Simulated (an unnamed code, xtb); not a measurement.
One start relaxed at several levels (xtb for GFN2-xTB, else the unnamed code in def2-TZVP; the unnamed code runs restricted): H6O2Si3 (intended: SMILES O1[SiH2]O[SiH2][SiH2]1), unrefined distance-geometry conformer 1.

```xyz
11

O     -0.5617    -1.1596     0.9718
Si     1.0465    -1.1161     0.4562
O      1.5253     0.4837     0.1849
Si     0.2422     1.3141    -0.5670
Si    -1.4512    -0.0154     0.0842
H      1.3189    -2.0074    -0.6788
H      1.8709    -1.6249     1.5796
H      0.3530     1.3755    -2.0162
H      0.1394     2.6427     0.0544
H     -2.3506     0.6753     1.0073
H     -2.1327    -0.5680    -1.0764
```
Charge 0, spin multiplicity 1.

Bonds are judged by distance (1.2 times the sum of covalent radii, 1.32 for bridging hydrogen, 1.5 where pieces are held stiffly; atoms across a flat four-ring of two O, N, S or halogen bridges, and doubly bridged s-block atoms, are not joined).

```json
[
 {"level": "GFN2-xTB", "first stationary point": "minimum", "lowering from it (kcal/mol)": "0.0", "final structure": "same bonds", "point group": "C2v", "O–Si bonds (Å)": "1.631 to 1.649", "Si–Si bonds (Å)": "2.318", "Si–H bonds (Å)": "1.451 to 1.465", "lowest mode (cm⁻¹)": "126", "rough cost (core-s, shared machine)": "-"},
 {"level": "PBE", "first stationary point": "minimum", "lowering from it (kcal/mol)": "0.0", "final structure": "same bonds", "point group": "C2v", "O–Si bonds (Å)": "1.666 to 1.684", "Si–Si bonds (Å)": "2.372", "Si–H bonds (Å)": "1.491 to 1.497", "lowest mode (cm⁻¹)": "98", "rough cost (core-s, shared machine)": "300"},
 {"level": "PBE0", "first stationary point": "minimum", "lowering from it (kcal/mol)": "0.0", "final structure": "same bonds", "point group": "C2v", "O–Si bonds (Å)": "1.648 to 1.665", "Si–Si bonds (Å)": "2.362", "Si–H bonds (Å)": "1.480 to 1.487", "lowest mode (cm⁻¹)": "105", "rough cost (core-s, shared machine)": "700"}
]
```
